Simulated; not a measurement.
Input (wB97X-V/def2-TZVPD):

Input:
```yaml
crystal:
  periodic: [false, false, false]
  atoms:
    - {symbol: Sn, position_ang: [0.00000000, 0.00000000, 0.00000000]}
    - {symbol: O, position_ang: [-0.00000000, -0.00000000, -1.81395677]}
    - {symbol: O, position_ang: [0.00000000, 0.00000000, 1.81395677]}
basis:
  gaussian:
    orbitals: def2-TZVPD
hamiltonian:
  xc: {name: wB97X-V}
total_charge: -1
magnetization: {spin_polarized: true, initial_magnetization: 1}
```

End of the output:

```
integrals: 0.07 GiB planned
832 factors; their error is unknown
integrals: 0.10 GiB planned
227 factors; integrals over basis functions are off by at most 1.8e-5 eV
mean field: 0.85 GiB planned
mean field evaluation 1: about -9921.4291 eV, gradient 2.5e1 eV
mean field evaluation 2: about -9917.2324 eV, gradient 4.5e1 eV
mean field evaluation 4: about -9924.2043 eV, gradient 8.5e-1 eV
mean field evaluation 8: about -9924.2681 eV, gradient 1.2e-1 eV
mean field evaluation 16: about -9924.2684 eV, gradient 1.0e-4 eV
mean field -9924.26842661 eV, -364.7101377673 hartree, gradient 3.4e-5 eV, S^2 0.757328; 1 other end points of the search recorded, 0 dependent functions left out
reference -9924.26842829 eV, -364.7101378289 hartree; 20, 19 occupied and 116, 117 virtual orbitals, 832 factors
Total energy: -9924.26842829 eV, -364.7101378289 hartree
```

This state (charge -1, doublet) is run at the relaxed geometry of the species with charge 0 and multiplicity 1.
